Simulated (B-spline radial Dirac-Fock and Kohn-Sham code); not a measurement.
Auger decay of the 1s hole in U

System: neutral uranium, configuration 1s2 2s2 2p6 3s2 3p6 3d10 4s2 4p6 4d10 4f14 5s2 5p6 5d10 5f4 6s2 6p6 7s2 (an excited configuration).

Input file task.json (cfg lists n, l and occupation; rrms is the nuclear radius in fm):

```json
{"items": [{
  "Z": 92,
  "q": 0,
  "cfg": [[1, 0, 2], [2, 0, 2], [2, 1, 6], [3, 0, 2], [3, 1, 6], [3, 2, 10], [4, 0, 2], [4, 1, 6], [4, 2, 10], [4, 3, 14], [5, 0, 2], [5, 1, 6], [5, 2, 10], [5, 3, 4], [6, 0, 2], [6, 1, 6], [7, 0, 2]],
  "A": 238,
  "rrms": 5.8571,
  "do": ["binding", "quiet", "decay"],
  "holes": ["K", "L1", "L2", "L3", "M1", "M2", "M3", "M4", "M5", "N1", "N2", "N3", "N4", "N5", "N6", "N7"]
}]}
```

Run with: `python xray_run.py task.json out`

Method: a relativistic independent-particle model: LDA orbitals of the hole state, radiative multipoles to third order, Auger rates from the Coulomb interaction with a continuum orbital, Dirac-Fock energies. Computed with an atomic code on a B-spline grid. Kinetic energies are configuration averages from the vacuum level; the two-hole energies are estimated from single-hole states. The rates lack the Breit term, which in heavy atoms raises K-L1L1 and K-L1L2.

```tsv
transition	kinetic energy (eV)	width (meV)	share (%)
K-L1L1	71754.0	203	9.9
K-L1L2	72573.9	323	15.7
K-L2L2	73288.7	21.6	1.0
K-L1L3	76393.8	177	8.6
K-L2L3	77144.8	389	18.9
K-L3L3	80957.7	125	6.1
K-L1M1	88155.4	83.5	4.1
K-L1M2	88505.3	75.6	3.7
K-L2M1	88958.6	53.3	2.6
K-L1M3	89402.3	43.8	2.1
K-L2M3	90210.3	81.0	3.9
K-L1N1	92329.3	22.2	1.1
K-L1N2	92492.4	20.0	1.0
K-L1N3	92729.9	11.6	0.6
K-L3M1	92746.3	28.2	1.4
K-L3M2	93101.3	69.6	3.4
K-L2N1	93142.0	13.4	0.7
K-L2N3	93543.7	20.6	1.0
K-L3M3	94002.2	52.3	2.5
K-L3M4	94561.0	12.9	0.6
K-L3N2	97089.4	17.4	0.8
K-L3N3	97327.8	13.3	0.6
K-M1M2	104768.6	12.7	0.6
K-M2M3	106009.7	14.8	0.7
```

The listed channels hold 92 % of the non-radiative rate. Summed by principal shells, of 2.05 eV in all: KLL 60.3 %, KLM 26.2 %, KLN 6.8 %, KMM 2.7 %, KLO 1.6 %, KMN 1.4 %.
